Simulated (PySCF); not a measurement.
**TDDFT excited states: C3H6CuF3S**

Species: Cu(SMe2)(CF3), C3H6CuF3S (singlet state).
SMILES: `C[S](C)->[Cu][C](F)(F)F`

Computed, not measured: TDDFT wB97X-D/def2-SVPD, vertical, gas phase, core orbitals frozen in the response in PySCF 2.14.0, density-fitted response routines. Isolated species at its PBE0-D3(BJ)/def2-SVP geometry, gas phase.

What does the calculation give for the low-lying excited states?

```csv
state,E (eV),λ (nm),f,"main configurations (H = HOMO, L = LUMO)"
S1,4.93,251.6,0.055,H→L (84%)
S2,5.31,233.4,0.068,"H→L+2 (39%), H→L+1 (38%)"
S3,5.56,223.0,0.018,"H→L+2 (36%), H→L+1 (25%), H→L+3 (13%)"
S4,5.74,216.0,0.0040,"H-1→L (67%), H-4→L (19%)"
S5,5.88,210.7,0.0025,H-3/H-2→L (≥80%)
S6,5.89,210.3,0.012,H-3/H-2→L (≥79%)
S7,6.11,203.0,0.0032,"H-5→L (44%), H-1→L+1 (12%), H-4→L+1 (9%)"
S8,6.16,201.4,0.0009,"H-4→L (61%), H-1→L (16%)"
S9,6.24,198.7,0.022,"H-4→L+2 (15%), H-4→L+1 (12%), H-5→L (10%)"
S10,6.26,198.2,0.0020,"H-3/H-2→L+1 (≥53%), H-3/H-2→L+3 (≥15%), H-3/H-2→L+2 (≥9%)"
S11,6.29,197.1,0.012,"H-3/H-2→L+1 (≥47%), H-3/H-2→L+3 (≥16%), H-4→L+1 (9%)"
S12,6.33,195.8,0.0003,"H-5→L+1 (54%), H-5→L+3 (18%)"
S13,6.38,194.5,0.0021,H-3/H-2→L+2 (≥61%)
S14,6.40,193.7,0.014,H-3/H-2→L+2 (≥73%)
```

Triplets, Tamm–Dancoff:

```tsv
state	E (eV)	λ (nm)	main configurations (H = HOMO, L = LUMO)
T1	4.65	266.6	H→L (80%)
T2	4.88	254.1	H→L+1 (57%), H→L+3 (23%)
T3	5.04	246.0	H→L+2 (76%)
T4	5.53	224.1	H-1→L (76%)
```

The lowest singlet lies at 4.93 eV (252 nm, ultraviolet) and is of moderate strength; its leading configuration is HOMO→LUMO (84%). The strongest level in the table is S2 at 5.31 eV (233 nm, f = 0.068). For S1 the Löwdin share of copper is 39% in HOMO and 27% in LUMO; for S2 the Löwdin share of copper is 39% in HOMO and 44% in LUMO+2. The oscillator strengths of these states sum to 0.216; summed over the whole spectrum of an exact calculation they would give the number of electrons, 96 (Thomas–Reiche–Kuhn). Orbital energies (eV): HOMO-3 -10.14, HOMO-2 -10.14, HOMO-1 -9.75, HOMO -8.36, LUMO 0.84, LUMO+1 1.00, LUMO+2 1.34. Weighted by f, the mean energy of these states is 5.54 eV. No computed singlet lies in the visible range (380 to 750 nm); the lowest, at 252 nm, stands 1.67 eV above its violet end (3.26 eV). Orbitals of the list HOMO-3 to LUMO+2 that lie within 0.01 eV of each other are written together with a slash and their weights summed (≥ marks a lower bound); for degenerate orbitals outside that list single weights are arbitrary. Only the lowest 15 singlets were computed, as vertical energies without vibronic structure. The highest level found (6.46 eV, f 0.0002 so far) is left out, since the window may have cut off a degenerate partner.

Cost: the TDDFT wB97X-D/def2-SVPD run behind this (14 atoms in its input) took 3.2 min of wall time on one thread of AMD EPYC, with a peak memory of 1.2 GiB. The host was shared, so the time is rough.
